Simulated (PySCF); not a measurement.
Does the drawn structure hold up?

C3H10AlBS2. Drawn bonds (atoms numbered from 1): B1–C2, C2–S3, S3–Al4, Al4–S5, S5–C6, C6–C7, B1–H8, B1–H9, C2–H10, C2–H11, Al4–H12, C6–H13, C6–H14, C7–H15, C7–H16, C7–H17.

Geometry after optimisation with GFN2-xTB (Å):

```
atom  x, y, z in Å
B1     2.485   -0.570   -0.588
C2     2.768   -0.088    0.857
S3     1.049   -0.728    0.805
Al4    0.512    1.127   -0.398
S5    -1.220    1.168   -1.729
C6    -2.143   -0.327   -1.139
C7    -2.738   -0.114    0.237
H8     2.138    0.321   -1.379
H9     2.852   -1.590   -1.023
H10    3.345   -0.681    1.555
H11    2.796    0.970    1.118
H12    1.174    2.379    0.172
H13   -1.463   -1.181   -1.145
H14   -2.919   -0.483   -1.887
H15   -1.940    0.039    0.971
H16   -3.387    0.758    0.242
H17   -3.316   -0.988    0.530
```

Here a drawn bond counts as lost beyond 1.3 times the sum of covalent radii plus 0.1 Å; another pair counts as a new contact within 1.08 times that sum, or 1.2 times among H, C, N, O, F, S and Cl. Covalent radii used (Å): Al 1.21, B 0.84, C 0.73, H 0.31, S 1.05.

Question: Which drawn bonds no longer describe this geometry, and which new contacts appear?

Answer: No drawn bond is lost. New contacts: B1–S3 (2.01 Å; radii sum 1.89 Å). The tight-binding optimisation can itself be at fault, so a check at a higher level is due before the drawing is dismissed.

Question: How long is each drawn bond in this geometry?

Answer: 
| drawn bond | length (Å) | over radii sum |
| --- | --- | --- |
| B1–C2 | 1.550 | 0.99 |
| C2–S3 | 1.835 | 1.03 |
| S3–Al4 | 2.275 | 1.01 |
| Al4–S5 | 2.185 | 0.97 |
| S5–C6 | 1.853 | 1.04 |
| C6–C7 | 1.514 | 1.04 |
| B1–H8 | 1.241 | 1.08 |
| B1–H9 | 1.168 | 1.02 |
| C2–H10 | 1.082 | 1.04 |
| C2–H11 | 1.090 | 1.05 |
| Al4–H12 | 1.527 | 1.00 |
| C6–H13 | 1.092 | 1.05 |
| C6–H14 | 1.089 | 1.05 |
| C7–H15 | 1.095 | 1.05 |
| C7–H16 | 1.088 | 1.05 |
| C7–H17 | 1.089 | 1.05 |

The numbers are calculated, not measured.

The PBE0/pcSseg-1 NMR shielding run behind this (17 atoms in its input) needed 31 s of wall time on one thread of Arm Neoverse V2, with a peak memory of 0.9 GiB. The host was shared, so the time is rough.
